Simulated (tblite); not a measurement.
Compound: C6H11O2P.
Z-matrix (Å and degrees, GFN2-xTB geometry), rows numbered from 1:
```
C 
P   1  1.8310
O   2  1.4675  1  114.32
C   2  1.8393  1  106.57  3  -126.36
C   4  1.5298  2  106.82  1  -169.64
C   5  1.5138  4  110.19  2    62.98
O   6  1.2043  5  122.66  4   111.48
C   6  1.5137  5  114.68  4   -67.28
C   8  1.5298  6  110.20  5    67.29
H   1  1.0888  2  107.95  3   -58.56
H   1  1.0888  2  107.93  3    58.51
H   1  1.0854  2  112.17  3   179.96
H   4  1.0927  2  108.50  1    71.62
H   4  1.0899  2  111.33  1   -48.30
H   5  1.0924  4  110.62  2  -176.28
H   5  1.0933  4  108.42  2   -56.34
H   8  1.0932  6  109.09  5   -51.60
H   8  1.0924  6  109.13  5  -171.02
H   9  1.0927  2  108.56  1   -71.60
H   9  1.0899  2  111.33  1    48.32
```

Calculated harmonic vibrations of the isolated species, GFN2-xTB (tblite), most abundant isotopes, no scaling. Errors from tens to a few hundred cm⁻¹ against measured bands are possible. One conformer, not necessarily the lowest.

Harmonic wavenumbers (cm⁻¹): 62.0, 136.0, 139.0, 152.9, 181.8, 245.2, 277.3, 325.0, 355.4, 376.4, 446.7, 494.9, 646.0, 686.6, 694.3, 747.3, 761.8, 777.6, 843.9, 861.5, 887.0, 893.7, 977.0, 1010.3, 1046.1, 1049.4, 1098.9, 1111.5, 1162.5, 1215.1, 1247.7, 1251.4, 1268.5, 1288.4, 1303.0, 1312.5, 1418.9, 1424.4, 1430.4, 1435.2, 1445.1, 1459.5, 1776.9, 2953.6, 2955.7, 2963.4, 2968.8, 2981.5, 2982.5, 2985.1, 2988.7, 3006.1, 3006.5, 3040.3.

A = 2599, B = 1025, C = 951.0 MHz; mass 146.050 u (most abundant isotopes); point group Cs, symmetry number 1.

Question: What is the zero-point energy?

Answer: ½Σν̃ = 35279 cm⁻¹ = 100.87 kcal/mol.

Question: Entropy at 273.15 K, 1 bar (ideal gas, RRHO, classical rotation)?

Answer: Translation 40.44, rotation 28.97, vibration 23.87: S = 93.3 cal/(mol K).

Question: And Cp and H(273.15 K) − H(0)?

Answer: Cp = 36.41 cal/(mol K), of which vibrations give 28.46 (their classical limit is 54 R = 107.3); H(273.15 K) − H(0) = 5.88 kcal/mol without the zero-point energy, 3.71 from vibrations.

Question: What must be added to the electronic energy to get the Gibbs energy at 273.15 K and 1 bar?

Answer: ZPE + [H(273.15 K) − H(0)] − T·S = 100.87 + 5.88 − 25.48 = 81.27 kcal/mol.

Question: Blend soft modes into free rotors: weight 1/[1 + (100 cm⁻¹/ν̃)⁴] for the oscillator and the rest for a rotor with moment μB/(μ + B), μ = h/(8π²ν), B = 10⁻⁴⁴ kg m². What vibrational entropy results?

Answer: 22.93 cal/(mol K) in place of 23.87, which changes −T·S at 273.15 K by +0.26 kcal/mol.

Hindered rotation and anharmonicity are outside this model. Other conformers, if any are populated, would add a mixing term that is left out.

On an Arm Neoverse V1 with one thread (shared host), this took 0.82 s. The figure is for the frequency step alone.
